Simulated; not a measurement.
Reaction (formal hydrolysis of the Al–Si bond): `[CH3][Al]([NH2])[SiH3]` + H₂O → `[CH3][Al]([NH2])[OH]` + SiH₄

Program: an electronic-structure code. Geometries: PBE0-D4/def2-TZVP. ΔE: electronic, gas phase. CCSD(T)/CBS adds triple-zeta CCSD(T) − MP2 to the extrapolated MP2 energy (def2 sets, frozen cores). This one scheme is used for every species. DFT in def2-TZVPP. HSE06 is defined as in plane-wave codes. One conformer a species, not always the lowest.

```tsv
level	ΔE (kcal/mol)
HSE06-D4	-26.9
MP2/CBS(def2)	-32.8
```

(1) What does CCSD(T)/CBS give? (Estimate.)

Largest T1 diagnostic among the species: 0.012.

## Answers

(1) The calculation gave: -30.7 kcal/mol. The listed levels differ from it by 3.8, -2.1 kcal/mol.

In def2-TZVPP, CCSD(T) changes the Hartree–Fock value by +4.8 kcal/mol (the triples alone add +0.7 kcal/mol) and MP2 changes it by +2.7 kcal/mol. From PBE to PBE0 (25 % exact exchange), in def2-TZVPP and without D4, ΔE moves by −1.1 kcal/mol. At CCSD(T), def2-SVP lies −1.0 kcal/mol from the extrapolated value and def2-TZVPP −0.4 kcal/mol.

CCSD(T)/CBS has its own doubt, a few kJ/mol and more with outer-core shells, so smaller differences from it don't rank the levels.

Wall times of runs on species here (3 to 12 atoms): CCSD(T)/def2-SVP single point (4 runs), 0.15 to 3.6 s each; PBE0-D4/def2-TZVP vibrational analysis (4 runs), 0.8 s to 2.2 min each. They ran on 2 to 4 threads of Arm Neoverse V1 (where recorded). Some hosts were shared, so the times are rough. The program was a development build.
